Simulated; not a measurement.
The numbers below are computed, except where a source is named.
Sum of <r^2> over all electrons (bohr^2) across the periodic table, ions of charge +4 in their NIST ground configurations, period by period with the f blocks last; some elements are not shown. Code: a radial shooting solver on a logarithmic mesh with Libxc functionals. Model: scalar-relativistic Kohn-Sham, LDA (Slater exchange, Perdew-Wang correlation), spin-polarised, spherical densities, finite nucleus; open shells are filled with parallel spins first (spin-orbit coupling, left out, can overturn this in heavy ions); Fermi nuclear charge, rms radius of each element as measured or else 0.836 A^(1/3) + 0.57 fm.

C 0.196  N 1.43  O 2.15  F 2.47  Ne 2.67
Mg 2.87  Al 2.92  Si 2.93  P 5.29  S 6.91  Cl 8.27  Ar 9.15
K 9.71  Ca 10.1  Sc 10.3  Ti 10.4  V 10.7  Cr 10.9  Mn 11.0  Fe 11.0  Co 11.0  Ni 11.0  Cu 10.9  Zn 10.9  Ga 10.8  Ge 10.7  As 12.5  Se 14.0  Br 15.8  Kr 17.0
Rb 18.0  Sr 18.8  Zr 19.7  Nb 20.9  Mo 21.7  Tc 22.2  Ru 22.6  Rh 22.8  Pd 22.9  Ag 23.0  Cd 22.9  In 22.8  Sn 22.7  Sb 24.8  Te 26.6  I 28.9  Xe 30.7
Cs 32.1  Ba 33.2  Lu 29.1  Hf 28.8  Ta 30.1  W 31.2  Re 32.0  Os 32.6  Ir 33.0  Pt 33.4  Au 33.7  Hg 33.9  Tl 34.0  Pb 34.0  Bi 35.8  Po 37.4  At 40.0  Rn 42.2
Fr 43.9  Ra 45.3  Lr 43.2  Rf 42.8  Db 44.5  Sg 45.8  Bh 46.9  Hs 47.8
La 34.1  Ce 34.7  Pr 34.3  Nd 33.8  Pm 33.4  Sm 32.9  Eu 32.4  Gd 32.0  Tb 31.5  Dy 31.1  Ho 30.7  Er 30.3  Tm 29.9  Yb 29.5
Ac 46.5  Th 47.4  Pa 47.5  U 47.4  Np 47.2  Pu 46.9  Am 46.5  Cm 46.1  Bk 45.7  Cf 45.4  Es 44.9  Fm 44.5  Md 44.1  No 43.7

Timing: 101 timed runs behind this took 0.06 to 5.2 s of wall time each (median 0.29 s), on one thread (processor not recorded).
